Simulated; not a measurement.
Values are calculated unless marked as measured or tabulated.
Correlation energies from several functionals, in hartree. Species: Tl3+ [Xe] 4f14 5d10; Ag [Kr] 4d10 5s1; Kr [Kr]; No [Rn] 5f14 7s2; O+ [He] 2s2 2p3. Code: a radial shooting solver on a logarithmic mesh with Libxc functionals. Model: non-relativistic Kohn-Sham, exchange-only B88, spin-polarised, spherical densities, point nucleus. Every spin shell is full or empty, so the densities are truly spherical. Functionals are evaluated on that one density, not self-consistently.

functional     Tl3+       Ag       Kr       No        O+
PW92        -8.3059  -4.4387  -3.2670  -10.971  -0.45878
VWN5        -8.3399  -4.4584  -3.2816  -11.013  -0.46142
Chachiyo    -8.2171  -4.3785  -3.2194  -10.860  -0.44376
PBE         -4.8921  -2.4696  -1.7615  -6.6117  -0.18719
PBEsol      -5.4684  -2.7974  -2.0118  -7.3593  -0.22573
TPSS        -4.8898  -2.4705  -1.7651  -6.6091  -0.19247
B95         -6.0827  -2.9925  -2.1098  -8.2679  -0.20736
Tao-Mo      -4.7847  -2.3833  -1.6828  -6.4929  -0.16078

Time and hardware: 5 timed runs behind this took 0.15 to 0.49 s of wall time each (median 0.33 s), on one thread (processor not recorded).
